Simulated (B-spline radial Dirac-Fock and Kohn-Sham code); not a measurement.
**How the binding energies of Th³⁸⁺ add up**

System: Th³⁸⁺, [Kr] 4d10 4f6; nuclear rms radius 5.7848 fm (A = 232).

Input of the calculation (task.json; shells as n, l, electrons):

```json
{"items": [{
  "Z": 90,
  "q": 38,
  "cfg": [[1, 0, 2], [2, 0, 2], [2, 1, 6], [3, 0, 2], [3, 1, 6], [3, 2, 10], [4, 0, 2], [4, 1, 6], [4, 2, 10], [4, 3, 6]],
  "A": 232,
  "rrms": 5.7848,
  "do": ["binding"]
}]}
```

Command: `python xray_run.py task.json out`

Method: ΔSCF Dirac-Fock with Breit, self-energy and vacuum polarisation, finite nucleus, configuration average. Computed with a radial atomic solver. Electron correlation is not included. Energies are counted from the vacuum level.

All terms are in eV, carry their sign (relaxation lowers the binding energy) and add up to the binding energy; ⟨r⟩ is the mean radius of the orbital in the initial state.

| subshell | −ε (Koopmans) | relaxation | Gaunt | retardation | self-energy | vacuum polarisation | binding energy | ⟨r⟩ (bohr) |
| --- | --- | --- | --- | --- | --- | --- | --- | --- |
| K (1s) | 111897.8 | -78.69 | -492.00 | 47.31 | -312.44 | 75.55 | 111137.6 | 0.014 |
| L1 (2s) | 22095.7 | -38.33 | -59.93 | 4.67 | -50.34 | 11.68 | 21963.4 | 0.058 |
| L2 (2p1/2) | 21317.4 | -43.84 | -100.92 | 9.92 | -3.91 | 1.25 | 21180.0 | 0.048 |
| L3 (2p3/2) | 17879.3 | -38.34 | -65.12 | 15.24 | -4.60 | -0.35 | 17786.2 | 0.057 |
| M1 (3s) | 6685.0 | -14.45 | -12.41 | 0.98 | -11.95 | 2.75 | 6649.9 | 0.151 |
| M2 (3p1/2) | 6334.4 | -15.73 | -20.57 | 1.71 | -1.26 | 0.33 | 6298.9 | 0.142 |
| M3 (3p3/2) | 5531.3 | -13.38 | -13.05 | 3.16 | -1.26 | -0.10 | 5506.7 | 0.160 |
| M4 (3d3/2) | 4978.4 | -16.27 | -9.46 | 0.92 | 0.72 | -0.11 | 4954.2 | 0.138 |
| M5 (3d5/2) | 4814.9 | -15.44 | -6.81 | 1.00 | 0.30 | -0.11 | 4793.8 | 0.143 |
| N1 (4s) | 2680.8 | -2.83 | -3.57 | 0.33 | -3.46 | 0.80 | 2672.0 | 0.320 |
| N2 (4p1/2) | 2521.6 | -2.99 | -5.71 | 0.51 | -0.35 | 0.10 | 2513.2 | 0.317 |
| N3 (4p3/2) | 2290.1 | -2.35 | -3.54 | 0.93 | -0.36 | -0.03 | 2284.8 | 0.346 |
| N4 (4d3/2) | 2034.8 | -2.63 | -2.34 | 0.26 | 0.19 | -0.03 | 2030.2 | 0.338 |
| N5 (4d5/2) | 1989.5 | -2.40 | -1.63 | 0.30 | 0.07 | -0.03 | 1985.8 | 0.346 |
| N6,7 (4f) | 1676.7 | -2.93 | -0.37 | 0.06 | 0.14 | -0.02 | 1673.6 | 0.325 |

For the deepest level, K (1s), the Breit terms make up -0.400 % of the binding energy, QED -0.213 % and orbital relaxation -0.071 %.

Going to the tabulated ground configuration of the next ion removes an electron from N6,7 (4f), computed at 1673.6 eV. NIST lists 1680 ± 80 eV as the ionisation energy of this species (theoretical), +6.39 eV from the computed value, within the stated uncertainty.
